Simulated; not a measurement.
Reactions of `B[Si](B)(C)[SiH3]`.

Computed with an electronic-structure code on PBE0-D4/def2-TZVP structures; ΔE is electronic, products minus reactants. CCSD(T)/CBS adds triple-zeta CCSD(T) − MP2 to the extrapolated MP2 energy (def2 sets, frozen cores). This one scheme is used for every species. DFT in def2-TZVPP. B3LYP here is the variant with VWN-RPA as its local correlation; programs differ in this. One conformer a species, not always the lowest. Close contacts that the SMILES don't draw, and that count in the energies: H···B 1.31 Å in `B[Si](B)(C)[SiH3]`.

```
                                                                                   reaction  B2PLYP (eV)  B3LYP-D4 (eV)  CCSD(T)/CBS(def2) (eV)
      `B[Si](B)(C)[SiH3]` + `F[SiH2]C(F)[SiH3]` → `BC([SiH3])[SiH2]F` + `B[Si](C)(F)[SiH3]`        -2.91          -2.84                   -2.87
                           `B[Si](B)(C)[SiH3]` + `OB(S)Cl` → `BSB(O)Cl` + `B[SiH](C)[SiH3]`        -0.70          -0.69                   -0.58
                   `B[Si](B)(C)[SiH3]` + `FC([SiH3])S` → `BSC(F)[SiH3]` + `B[SiH](C)[SiH3]`        -0.93          -0.92                   -0.79
                     `B[Si](B)(C)[SiH3]` + `O[SiH](O)F` → `BO[SiH](O)F` + `B[SiH](C)[SiH3]`        -1.32          -1.31                   -1.14
                        `B[Si](B)(C)[SiH3]` + `C=C(F)Cl` → `B[Si](C)(F)[SiH3]` + `BC(=C)Cl`        -2.31          -2.26                   -2.22
                                `B[Si](B)(C)[SiH3]` + `NBCF` → `B[Si](C)(F)[SiH3]` + `BCBN`        -2.31          -2.25                   -2.22
`B[Si](B)(C)[SiH3]` + `[CH3][Al]([CH3])[NH2]` → `B[NH][Al]([CH3])[CH3]` + `B[SiH](C)[SiH3]`        -1.32          -1.32                   -1.16
                     `B[Si](B)(C)[SiH3]` + `C[SiH](F)P` → `BP[SiH](C)F` + `B[SiH](C)[SiH3]`        -0.39          -0.39                   -0.27
           `B[Si](B)(C)[SiH3]` + `CN[SiH2][SiH3]` → `BN(C)[SiH2][SiH3]` + `B[SiH](C)[SiH3]`        -1.50          -1.50                   -1.39
                   `B[Si](B)(C)[SiH3]` + `OC[SiH](F)F` → `BOC[SiH](F)F` + `B[SiH](C)[SiH3]`        -1.54          -1.52                   -1.35
```

Largest T1 diagnostic: 0.015, for `BP[SiH](C)F`.

Wall-clock times of runs on species here (6 to 15 atoms): PBE0-D4/def2-TZVPP single point (23 runs), 1.6 to 4.8 s each on 2 to 4 threads; B3LYP-D4/def2-TZVPP single point (23 runs), 2.4 to 8 s each on 2 to 4 threads; PBE0-D4/def2-TZVP relaxation (23 runs), 16 s to 2.5 min each on 2 to 4 threads; CCSD(T)/def2-TZVPP single point (23 runs), 2.9 s to 18 min each on 2 to 4 threads, plus one NVIDIA H100 GPU for one of the runs; PBE0-D4/def2-TZVP vibrational analysis (18 runs), 54 s to 4.5 min each on 2 to 4 threads. They ran on various Arm Neoverse and Intel Xeon processors (where recorded). Some hosts and some GPUs were shared, so the times are rough. The program was a development build.
